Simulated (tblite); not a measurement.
Method: GFN2-xTB as coded in tblite; computed harmonic values from a numerical Hessian at the method's own geometry, unscaled. The method is semi-empirical: single wavenumbers can be off by several per cent or more. Modes of hydrogen on phosphorus and silicon can be 10 to 20 % off. One conformer each. Thermal functions are those of the rigid rotor and harmonic oscillator, without mixing of conformers.

Question: Order these by their zero-point energy, highest first (kcal/mol).
A. `NC[C@H]1[C@@H]2CC[C@H]1C2`
B. `CC(=S)C1C[SiH2]C1`
C. `N#C/C=C1\CC=C[SiH2]O1`
D. `Clc1cocp1`
E. `ClC[Si@@H]([C@H](OC=O)C)O`
F. `O=S(=O)(Cl)C1=CC(F)=CS1`
G. `Cl[Si](CCCl)(P)P`

Answer: A (119.3), B (82.5), E (81.1), C (69.6), G (58.5), F (36.2), D (27.3).

```csv
SMILES,atoms,mass (u),symmetry number,modes under 300 cm⁻¹,ZPE (kcal/mol),S translation (cal/(mol K)),S rotation,S vibration,S,Cp
NC[C@H]1[C@@H]2CC[C@H]1C2,21,111.10,1,3,119.3,38.1,26.8,9.3,74.2,20.7
CC(=S)C1C[SiH2]C1,17,130.03,1,5,82.5,38.5,27.7,16.6,82.8,25.2
C[C@@H](OC=O)[Si@@H](O)CCl,18,168.00,1,10,81.1,39.3,29.1,25.0,93.4,32.9
N#C/C=C1\CC=C[SiH2]O1,16,137.03,1,5,69.6,38.7,28.2,15.1,82.0,26.5
P[Si](P)(Cl)CCCl,15,191.92,1,10,58.5,39.7,29.7,29.2,98.6,33.2
O=S(=O)(Cl)c1cc(F)cs1,12,199.92,1,7,36.2,39.8,29.7,19.5,89.0,28.3
Clc1cocp1,8,119.95,1,2,27.3,38.3,26.4,3.8,68.5,15.3
```

Entropies and Cp are for 200 K and 1 bar.

Timing: 4 of the runs behind this (GFN2-xTB harmonic vibrations; inputs of 15 to 18 atoms) took 1 to 1.3 s of wall time each, on one thread of various AMD EPYC, Arm Neoverse and Intel Xeon processors. The hosts were shared with other jobs.
